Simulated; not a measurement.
The numbers below are computed, except where a source is named.
All-electron atom: Pa76+ in [Ne] 3s2 3p3. Level of theory: non-relativistic Kohn-Sham, PBE, spin-polarised, spherical densities, point nucleus; open shells are filled with parallel spins first (spin-orbit coupling, left out, can overturn this in heavy ions); relativity is left out, which matters for an element this heavy (a radial shooting solver on a logarithmic mesh with Libxc functionals).

Radial electron density D(r) = 4 pi r^2 rho(r):

| r (bohr) | D(r) (e/bohr) | spin D(r) |
|---|---|---|
| 0.0009499 | 5.185 | 0.00000140 |
| 0.001179 | 7.661 | 0.000135 |
| 0.001463 | 11.21 | 0.000508 |
| 0.001816 | 16.19 | 0.00145 |
| 0.002254 | 23.02 | 0.00373 |
| 0.002797 | 32.13 | 0.00901 |
| 0.003472 | 43.78 | 0.0209 |
| 0.004343 | 58.51 | 0.0485 |
| 0.00539 | 74.59 | 0.106 |
| 0.00669 | 90.98 | 0.225 |
| 0.008303 | 105.2 | 0.461 |
| 0.01031 | 114.4 | 0.909 |
| 0.01279 | 116.3 | 1.71 |
| 0.01587 | 111.5 | 3.01 |
| 0.0197 | 104.6 | 4.89 |
| 0.02445 | 103.4 | 7.17 |
| 0.03059 | 114.4 | 9.13 |
| 0.03796 | 132.8 | 9.27 |
| 0.04712 | 143.2 | 6.58 |
| 0.05848 | 129.1 | 2.05 |
| 0.07258 | 92.21 | 0.0690 |
| 0.09007 | 57.08 | 5.68 |
| 0.1118 | 44.70 | 17.4 |
| 0.1387 | 45.66 | 25.1 |
| 0.1722 | 36.97 | 20.8 |
| 0.2154 | 17.62 | 9.59 |
| 0.2674 | 4.639 | 2.46 |
| 0.3318 | 0.5931 | 0.309 |
| 0.4118 | 0.03173 | 0.0164 |
| 0.5111 | 0.0005881 | 0.000304 |

D(r) has 3 maxima, at r = 0.0121, 0.0471, 0.135 bohr, and minima at 0.0226, 0.115 bohr, inside which lie 2.01, 10.65 electrons.

Time and hardware: the run behind this took 0.09 s of wall time on one thread (processor not recorded).
